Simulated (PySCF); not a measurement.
Two species compared at the same levels of theory.

First species: C8H9OP.
SMILES: `Cc1cpc(C)c(C=O)c1`

Second species: C₄H₁₄O₂Si₂.
SMILES: `[Si@@H](O[SiH2]C)(OC)CC`

Levels: PBE0/pcSseg-1 for dipole moment, HOMO energy, LUMO energy and HOMO–LUMO gap; GFN2-xTB for rotational constant A and rotational constant C. Geometries: GFN2-xTB. Each species is one conformer at its optimised geometry, gas phase, non-relativistic unless stated. Electronic properties by PySCF.

The conformers computed, where there is a choice (atom-mapped SMILES and torsion angles):
- `[CH3:1][c:2]1[cH:3][p:4][c:5]([CH3:6])[c:7]([CH:8]=[O:9])[cH:10]1`: C5–C7–C8–O9 180°
- `[CH3:1][CH2:2][Si@@H:3]([O:4][CH3:5])[O:6][SiH2:7][CH3:8]`: C1–C2–Si3–O4 -58°, C2–Si3–O4–C5 169°, C2–Si3–O6–Si7 -57°, Si3–O6–Si7–C8 -49°

Task: Which of the two has the higher rotational constant C, and by how much?

Result: The second: 0.811 GHz against 0.626 GHz, a difference of 0.185 GHz.

Task: Which has the higher LUMO energy?

Result: The second: 0.79 eV against -2.25 eV, a difference of 3.04 eV.

Task: Which has the higher dipole moment?

Result: The first: 1.57 D against 1.24 D, a difference of 0.33 D.

Task: Which has the higher rotational constant A?

Result: The second: 1.536 GHz against 1.385 GHz, a difference of 0.151 GHz.

Task: Which has the higher HOMO–LUMO gap?

Result: The second: 8.60 eV against 4.91 eV, a difference of 3.69 eV.

Task: Which of the two has the higher HOMO energy, and by how much?

Result: The first: -7.16 eV against -7.81 eV, a difference of 0.65 eV.

On the first: The dipole equals about 5.2 × 10⁻³⁰ C·m (1 D = 3.33564 × 10⁻³⁰ C·m).

On the second: A dipole of 1.24 D is allowed in C1, and pure rotational transitions are dipole-allowed. In atomic units the dipole is 0.49 e·bohr (1 au = 2.5417 D).

Cost: of two timed runs behind this (PBE0/pcSseg-1 NMR shielding; inputs of 19 to 22 atoms), the shorter needed 32 s of wall time and the longer 41 s, on one thread of Arm Neoverse V1 (where recorded). Some hosts were shared with other jobs, which can slow a run.
